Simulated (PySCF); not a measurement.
Species: C₂H₁₀BP.
Numbering: `[BH3-:1][PH+:2]([CH3:3])[CH3:4]` (hydrogens: H5, H6, H7 on B1; H8 on P2; H9, H10, H11 on C3; H12, H13, H14 on C4)

The closed-shell ground state was solved at several levels (PySCF, density fitting, gas phase, non-relativistic). Isolated species at its PBE0-D3(BJ)/def2-TZVP geometry, gas phase.

| level | basis functions | total energy (Eh) | HOMO (eV) | LUMO (eV) | gap (eV) | dipole (D) |
| --- | --- | --- | --- | --- | --- | --- |
| B97-2/pcSseg-2 | 291 | -448.4817 | -7.90 | 0.13 | 8.03 | 5.00 |
| KT3/pcSseg-2 | 291 | -452.8620 | -6.95 | -0.76 | 6.19 | 4.82 |
| PBE0/pcSseg-2 | 291 | -448.2235 | -8.16 | 0.10 | 8.26 | 5.00 |

Q: What might wB97X-D/pcSseg-2 (291 basis functions) give for the same quantities?

A: Total energy -448.4647 Eh, HOMO -10.06 eV, LUMO 1.78 eV, gap 11.84 eV, dipole 5.08 D.

Q: Over all these levels, which gives the widest orbital gap and which the narrowest?

A: wB97X-D/pcSseg-2 (range-separated hybrid) has the widest, 11.84 eV, and KT3/pcSseg-2 (GGA) the narrowest, 6.19 eV. From the narrowest to the widest the HOMO moves by -3.11 eV and the LUMO by +2.54 eV.

Q: In the pcSseg-2 basis, how does the gap go with the fixed share of exact exchange?

A: KT3 (0 %) 6.19 eV; B97-2 (21 %) 8.03 eV; PBE0 (25 %) 8.26 eV. Each rise in the share widens the gap here.

Q: How far do the dipole and the HOMO energy spread over the levels?

A: The dipole runs from 4.82 to 5.08 D (mean 4.97 D) and the HOMO from -10.06 to -6.95 eV.

Note: wB97X-D ran without an empirical dispersion term, which enters the total energy and its gradient alone.

Wall times with 14 atoms in the input: B97-2/pcSseg-2 NMR shielding, 29 s; PBE0/pcSseg-2 NMR shielding, 32 s; wB97X-D/pcSseg-2 NMR shielding, 39 s; KT3/pcSseg-2 NMR shielding, 44 s. They ran on one thread of Arm Neoverse V1. Each time covers all that its run computed. The hosts were shared with other jobs.
